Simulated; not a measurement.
The numbers below are computed, except where a source is named.
Ds, configuration [Rn] 5f14 6d10 (a chosen configuration; the ground configuration is not known).

Level of theory: scalar-relativistic Kohn-Sham, BLYP, spin-unpolarised, spherical densities, point nucleus (a radial shooting solver on a logarithmic mesh with Libxc functionals).

Energy parts (hartree):
| part | energy |
|---|---|
| total | -44803.2974 |
| kinetic | 59349.1776 |
| electron-nucleus | -119525.0085 |
| Hartree | 16035.2993 |
| exchange-correlation | -662.7658 |

Orbitals (lengths in bohr, moments of r in powers of bohr; r(max) is where P^2 peaks):
orbital  occ.  eigenvalue (hartree)    r(max)      <r>
1s          2             -6770.908  0.005465  0.01007
2s          2             -1366.233   0.03530  0.04236
2p          6             -1032.013   0.03265  0.04256
3s          2             -363.7955    0.1021   0.1106
3p          6             -274.5898    0.1106   0.1202
3d         10             -219.8744   0.09151   0.1107
4s          2             -102.5433    0.2265   0.2361
4p          6             -73.74248    0.2531   0.2647
4d         10             -52.91461    0.2558   0.2734
4f         14             -33.27608    0.2160   0.2601
5s          2             -25.87168    0.4528   0.4680
5p          6             -16.36871    0.5186   0.5419
5d         10              -8.86238    0.5715   0.6137
5f         14              -1.98667    0.6397   0.7526
6s          2              -4.33608    0.9070   0.9708
6p          6              -1.88590     1.110    1.232
6d         10              -0.17663     1.505    1.999
7s          0              -0.28020     2.233    2.689

The highest occupied level is 6d at -4.806 eV. The configuration is held as typed, so some empty levels lie below it. The density falls to 0.001 e/bohr^3 at r = 4.44 bohr.

The calculation behind this took 0.23 s of wall time on one thread (processor not recorded).
